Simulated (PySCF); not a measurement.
## [RuN(OH)4]- ([N]#[Ru-]([OH])([OH])([OH])[OH], [H4NO4Ru]-): shieldings with and without spin–orbit coupling

Geometry (Å), atoms numbered from 1 in this order:
```xyz
10

Ru    0.241    0.051    0.369
N     0.413    0.206    1.936
O     1.977    0.110   -0.475
H     2.170   -0.835   -0.569
O     0.001    1.855   -0.368
H    -0.888    2.134   -0.112
O    -1.653   -0.238   -0.061
H    -1.965    0.580   -0.467
O     0.379   -1.843   -0.084
H    -0.550   -2.096   -0.165
```

Total charge -1.

Calculated values (PySCF integrals, density fitting): GIAO shieldings, PBE0/pcSseg-1 (x2c-TZVPall-2c with s functions decontracted on Ru), isolated molecule, Gaussian nuclear model, PBE0-D3(BJ)/def2-SVP geometry.

Equivalent atoms are averaged.

Isotropic shieldings, spin-free X2C:
| atoms | σ (ppm) |
| --- | --- |
| Ru1 | -4358 |
| O3/O5/O7/O9 | 284.3 |
| N2 | -566.2 |
| H4/H6/H8/H10 | 30.88 |

**Question.** Give the shieldings of the two-component calculation and the changes.

**Answer.** 
```
       atoms  place against the nearest atom past Zn  spin change  σ, full (ppm)
         Ru1                                  itself         +532          -3826
 O3/O5/O7/O9                                  bonded         +3.8          288.1
          N2                                  bonded         +9.4         -556.8
H4/H6/H8/H10                            2 bonds away        -0.56          30.32
```

Spin change: spin–orbit X2C less spin-free X2C; at a heavy nucleus it also holds the spin-dependent field terms, which shield all compounds of the element alike (a few ppm at F already). At H4/H6/H8/H10 (2 bonds away): deshielded by 0.56 ppm, so its chemical shift rises against a spin-free estimate.

**Question.** How much does spin–orbit coupling lower the total energy, and what happens to the HOMO–LUMO gap?

**Answer.** With screened-nuclear spin–orbit coupling the energy falls by 9.7 eV, nearly all of it in the cores of the heavy atoms; the gap goes from 5.54 to 5.52 eV.

Run times: of two timed runs behind this (inputs of 10 atoms), the shorter needed 1.7 min of wall time and the longer 6.5 min, on one thread of Arm Neoverse N1. The hosts were shared, so the times are rough.
